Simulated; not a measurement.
The same group exchange along the group O, S, Se.

Calculated with an electronic-structure code (gas phase, PBE0-D4/def2-TZVP geometries, no zero-point term in ΔE). CBS: MP2 limit from def2 TZ/QZ plus the TZ coupled-cluster correction, frozen cores. Functionals use def2-TZVPP. For Ga, Se outer-core shells are correlated without core-valence functions, which leaves a few kJ/mol of doubt a bond. Scalar relativity is left out up to krypton. One conformer a species, not always the lowest.

```json
{"reaction": "`C[O][Ga]([F])[F]` + `Cc1ccc[nH]1` → `Cc1ccc(C)[nH]1` + `[OH][Ga]([F])[F]`", "CCSD(T)/CBS(def2) (kJ/mol)": "-75"}
{"reaction": "`C[S][Ga]([F])[F]` + `Cc1ccc[nH]1` → `Cc1ccc(C)[nH]1` + `[F][Ga]([F])[SH]`", "CCSD(T)/CBS(def2) (kJ/mol)": "?"}
{"reaction": "`C[Se][Ga]([F])[F]` + `Cc1ccc[nH]1` → `Cc1ccc(C)[nH]1` + `[F][Ga]([F])[SeH]`", "CCSD(T)/CBS(def2) (kJ/mol)": "-17"}
```

Fill in the missing values. (Estimate.)

The calculation gave: `C[S][Ga]([F])[F]` + `Cc1ccc[nH]1` → `Cc1ccc(C)[nH]1` + `[F][Ga]([F])[SH]`: -26.4 kJ/mol.

Largest T1 diagnostic: 0.015, for `[OH][Ga]([F])[F]`.

Wall-clock times of runs on species here: PBE0-D4/def2-TZVP vibrational analysis (8 runs), 33 s to 5.2 min each. They ran on 2 to 4 threads of various AMD EPYC, Arm Neoverse and Intel Xeon processors (where recorded), plus one NVIDIA H100 GPU for one of the runs. Some shared hosts and GPUs; development build.
